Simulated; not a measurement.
Species: C$_{4}$H$_{6}$S, SMILES `S=CC1CC1` (S–C–C–C torsion 147°) (charge 0, multiplicity 1), formula C4H6S.

Question: How many basis functions does the program with frozen-core CCSD(T)/def2-TZVPP // B3LYP-D3(BJ)/def2-TZVP use, how many core orbitals are frozen, and how many electrons are correlated?

Answer: 250 basis functions and 9 frozen orbitals, which leaves 28 correlated electrons. Core time is of the order of minutes.
